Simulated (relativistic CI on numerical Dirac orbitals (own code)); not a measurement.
## Level scheme of Rf⁵⁺

Calculated at this level of theory: Dirac-Coulomb-Breit CI, separate exchange-only KLI orbitals for each configuration, a model potential for QED, valence Slater integrals scaled by 0.85, P86 correlation energy added to each configuration (own radial code, finite nucleus).

Configuration list (outside the closed core [Xe] 4f14 5d10 6s2): 5f¹³6p⁶, 5f¹⁴6p⁵, 5f¹³6p⁵6d, 5f¹²6p⁶6d, 5f¹²6p⁶7s, 5f¹²6p⁶5g, 5f¹³6p⁵6f, 5f¹²6p⁶7p, 5f¹³6p⁵7s, 5f¹²6p⁶7d, 5f¹²6p⁶8s, 5f¹²6p⁶6f. Double excitations out of closed p, d and f shells are left out; levels of such configurations are missing from the list, as are those of other unlisted configurations, and high levels can miss mixing partners.

The lowest level is 5f¹³6p⁶ ²F°7/2, with 100 % of that term; Hund's rules for 5f¹³6p⁶ give ²F° with J = 7/2, in agreement.

```csv
No.,Configuration,Term,J,E (cm⁻¹),%,Next component (%),Lifetime (s)
1,5f¹³6p⁶,²F°,7/2,0.0,100,,
2,5f¹³6p⁶,²F°,5/2,23204.2,100,,5.21e-03
3,5f¹⁴6p⁵,²P°,3/2,91112.6,100,,1.83e-03
4,5f¹²(3H)6d,⁴F,9/2,178707.3,73,15 ⁴G,6.12e-06
5,5f¹²(3H)6d,²K,15/2,184603.5,51,36 ⁴K,
6,5f¹²(3F)6d,⁴F,7/2,185407.8,32,25 ²F,1.79e-07
7,5f¹²(3H)6d,⁴G,11/2,185549.5,54,24 ⁴H,
8,5f¹²(1G)6d,²F,5/2,187536.0,31,23 ⁴D,1.93e-07
9,5f¹²(3H)6d,⁴I,13/2,189706.5,32,32 ⁴H,
10,5f¹²(1G)6d,²H,9/2,189880.8,25,24 ⁴G,4.35e-07
11,5f¹²(1G)6d,²I,11/2,191097.7,27,26 ²H,
12,5f¹²(3H)6d,⁴K,17/2,195885.9,96,4 ²L,5.62e-02
13,5f¹²(1D)6d,²D,3/2,197362.8,62,17 ⁴D,2.55e-07
14,5f¹²(3H)6d,⁴F,7/2,198504.9,48,25 ²F,5.77e-09
15,5f¹²(1D)6d,²F,5/2,198791.7,36,22 ⁴P,4.65e-08
16,5f¹²(3H)6d,²G,9/2,200319.3,28,27 ⁴F,2.87e-09
17,5f¹²(3F)6d,⁴H,13/2,200649.2,53,31 ²I,2.49e-02
18,5f¹²(3H)6d,²H,11/2,201153.5,44,40 ⁴G,
19,5f¹²(3H)6d,⁴I,15/2,201471.3,81,18 ²K,3.94e-02
20,5f¹²(1D)6d,²G,7/2,202582.6,27,26 ²F,1.18e-08
21,5f¹²(3F)6d,⁴G,11/2,203144.3,32,32 ²H,
22,5f¹²(3H)6d,²F,7/2,204091.5,33,20 ⁴H,2.75e-08
23,5f¹²(3F)6d,²G,9/2,204401.7,35,31 ⁴F,3.62e-08
24,5f¹²(3F)6d,⁴F,5/2,204689.7,39,18 ⁴G,8.02e-09
25,5f¹²(1G)6d,²D,3/2,206804.6,36,27 ²P,1.88e-06
26,5f¹²(3H)6d,⁴K,13/2,206884.3,48,27 ²K,4.15e-03
27,5f¹²(3H)6d,⁴H,13/2,207938.9,49,42 ²I,
28,5f¹²(1G)6d,²F,5/2,208358.6,31,21 ⁴F,2.03e-08
29,5f¹²(1D)6d,²P,1/2,208712.4,44,20 ⁴D,1.26e-06
30,5f¹²(1G)6d,²G,7/2,208731.5,28,25 ²F,1.93e-09
```

Energies count from the lowest computed level; ° marks odd parity; lifetimes are radiative, by E1, M1, E2 decay to levels of this space only; some are left blank where a channel outside the calculation adds to the decay or the decay crosses a small, uncertain gap. Percentages are summed over parent terms; the parents shown are those of the largest component, closed shells are left out there.

The mean weight of the leading LS term, summed over parents, in these 30 levels is 49 %, and that of the leading jj configuration (from the same eigenvectors) 82 %, so jj coupling describes them better and the LS labels are nominal.

At this charge configurations can still be misplaced by up to about 7 % of their energy. Levels and lines within the n = 5 or 6 shells can be off by up to 10 % or somewhat more, and those that change n by about 2 %, since core polarisation is missing. Levels that differ in their count of f electrons can be misplaced by several ten thousand cm⁻¹, since the correlation energy of f electrons is missing or only estimated; rates across such gaps can be off by orders of magnitude.

LS names give the leading component of a level, which can be under half, so a name can repeat, a term be missing and a line seem to break the LS rules.

The calculation behind this took 1.6 s of wall time on one thread of Arm Neoverse V2. The host was shared, so the time is rough.
